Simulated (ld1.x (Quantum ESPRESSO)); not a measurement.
**PBEsol TM dataset for Hf, scalar-relativistic all-electron reference.**

| Property | Result |
| --- | --- |
| Element | hafnium |
| Generator | ld1.x (Quantum ESPRESSO) 7.5 |
| Type | norm-conserving Troullier–Martins (Kleinman–Bylander form) |
| Functional | PBEsol |
| Relativity | scalar-relativistic |
| Frozen core | [Kr] 4d10 4f14 5s2 |
| Valence charge | 10 |
| Reference configuration | 5p6 5d3 6s1 6p0 |
| Partial waves | 6s (bound): rc 2.35 bohr; 5d (bound): rc 0.65 bohr; 5p (bound): rc 1.90 bohr |
| Local potential | the p channel |
| Core correction | Bessel-smoothed model core, default radius (core density twice the valence density) |

All-electron outer shells of the reference configuration (PBEsol, scalar-relativistic, ld1.x):

```csv
shell,level (eV),outermost node (bohr),outermost maximum (bohr)
5s,-65.64,0.55,1.01
5p,-34.30,0.60,1.16
4f,-15.48,–,0.45
6s,-4.76,1.37,2.96
5d,-2.00,0.67,1.73
6p,-1.25,1.67,4.20
```

Q: Does this generation succeed?

A: No. ld1.x (Quantum ESPRESSO) 7.5 stopped with "run_pseudo: Errors in PS-KS equation": the pseudo-atom solver did not find the valence states with the expected number of nodes, which is the usual sign of a ghost state. The 5d radius of 0.65 bohr lies inside the outermost node of the all-electron wave at 0.67 bohr. Before that it printed "Warning: n=3, l=2 expected 0 nodes, found 1".

The calculation behind this lasted 4.7 s of wall time on one thread (processor not recorded).
